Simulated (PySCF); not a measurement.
Run times: strontium in def2-TZVPPD with the def2 core potential (28 electrons)

Measured wall times of calculations with PySCF 2.14 in def2-TZVPPD with the def2 core potential (28 electrons), with a scalar-relativistic core potential, run from one Python driver. Hardware: 1 thread of Neoverse-V1 on a shared host, 1.3 GiB allowed. The two-electron integrals over 40 functions were computed once and kept in memory (0.12 CPU seconds with the set-up); the times below exclude them.

Launch command (the driver calls PySCF for each step listed in the task file):

```bash
OMP_NUM_THREADS=1 python atomrun2.py TASK.json OUT
```

| species | step | iterations | wall time (s) |
| --- | --- | --- | --- |
| Sr [Kr] 5s2 | CCSD(T) (2 electrons, 35 virtual orbitals) | 11 | 0.16 |
| Sr⁻ [Kr] 4d1 5s2 | CCSDT (3 electrons, 35 virtual orbitals) |  | 5.1 |
| Sr [Kr] 5p2 | CCSD(T) (2 electrons, 36 virtual orbitals) | 13 | 0.32 |
| Sr [Kr] 4d2 | CCSD(T) (2 electrons, 36 virtual orbitals) | 9 | 0.27 |
| Sr [Kr] 5s1 5p1 | CCSD(T) (2 electrons, 36 virtual orbitals) | 12 | 0.29 |
| Sr [Kr] 5s1 5p1 | CCSD(T) (2 electrons, 35 virtual orbitals) | 18 | 0.53 |

Q: Roughly how long does CCSD(T) (3 electrons, 35 virtual orbitals) take for Sr⁻ [Kr] 4d1 5s2 here?

A: About 0.64 s.

Peak memory of the process: 0.31 GiB. Times on a shared host vary from run to run.
